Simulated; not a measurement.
The gradient vanishes at this geometry of CH2(SiH3)2 (point group Cs).

```xyz
11

C     -0.5764     0.0000    -0.5351
Si    -0.9049     0.0000     1.3102
H     -2.3564     0.0000     1.6014
H     -0.2993    -1.2014     1.9272
H     -0.2993     1.2014     1.9272
Si     1.2549     0.0000    -0.9803
H      2.0901     0.0000     0.2437
H      1.6012    -1.2027    -1.7690
H      1.6012     1.2027    -1.7690
H     -1.0556     0.8778    -0.9782
H     -1.0556    -0.8778    -0.9782
```
Charge 0, spin multiplicity 1.

Task: Minimum or saddle, according to frozen-core MP2/def2-TZVP, restricted?

Result: First-order saddle, 123i cm⁻¹. Harmonic wavenumbers (cm⁻¹): 123i, 165, 169, 464, 565, 597, 607, 776, 789, 815, 952, 974 (the lowest ones). The lowest imaginary mode moves mainly H8, H9, H7. Stepping along it and relaxing lowers the energy by 4.95 kJ/mol: the bonds are kept, in a shape that is tetrahedral (that point against this one: another conformation, H–Si–C–Si torsions 60/180° against 0/60/120/180°), and the point group is then C2v (minimum).
